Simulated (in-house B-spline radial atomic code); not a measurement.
## LC-wPBE excitations of Lv V (Lv4+)

Method: LC-wPBE. Computed with a B-spline radial code for spherical atoms: linear response of the closed shell [Rn] 5f14 6d10 7s2 with the functional's adiabatic kernel; scalar-relativistic (spin-free one-electron X2C), finite nucleus, no spin-orbit coupling, no double excitations, S, P, D and F terms only; shells from n = 5 respond. Only terms of natural parity with L up to 3 were computed.

The configuration is carried over from the isoelectronic series.

Spin-orbit coupling is strong here, so these LS terms don't match observed levels.

Command:
```bash
python run_td.py task.json out
```
Settings (radii: box in bohr, nucleus in fm):
```
Z                        116
electrons                112
configuration            [Rn] 5f14 6d10 7s2
hamiltonian              x2c
method                   lc_wpbe
box_radius               19.1
rms_radius               6.12259
intervals                70
```

Time taken, with all properties: 3.1 s on 1 thread of Intel(R) Xeon(R) 6975P-C (Granite Rapids), on a shared host.

The lowest states, in the order of their Tamm-Dancoff energies; the method's threshold (minus the highest occupied level) is 60.77 eV. Labels give the largest channel, * marks a mixed state, and oscillator strengths are full-response dipole values. Semilocal kernels can invert the small singlet-triplet splittings of Rydberg terms. Energies in eV:

| state | full response | Tamm-Dancoff | oscillator strength |
| --- | --- | --- | --- |
| 7s → 7p 3P | 18.420 | 18.526 | - |
| 7s → 7p 1P | 20.728 | 20.942 | 1.24 |
| 6d → 7p 3P | 25.545 | 25.600 | - |
| 6d → 7p 3F | 25.665 | 25.720 | - |
| 6d → 7p 1F | ? | ? | - |
| 6d → 7p 1P | 27.575 | 27.736 | 1.7 |
| 7s → 8s 3S | ? | ? | - |
| 7s → 8s 1S | 33.40 | 33.43 | - |
| 7s → 7d 3D | 34.63 | 34.63 | - |
| 7s → 7d 1D | 34.93 | 34.94 | - |

(1) Where does 7s → 8s 3S lie?

(2) Where does 6d → 7p 1F lie?

(3) How large is the singlet-triplet splitting of 7s → 7p (P terms) in Tamm-Dancoff?

(4) What polarisabilities and dispersion coefficient does the method give?

## Answers

(1) At 32.83 eV in full response, 32.83 eV in Tamm-Dancoff.

(2) At 26.306 eV in full response, 26.312 eV in Tamm-Dancoff.

(3) 2.42 eV, from the unrounded values.

(4) Dipole 7.37 bohr³, quadrupole 15.46 bohr⁵, C6 56.84 hartree·bohr⁶ for two such species.
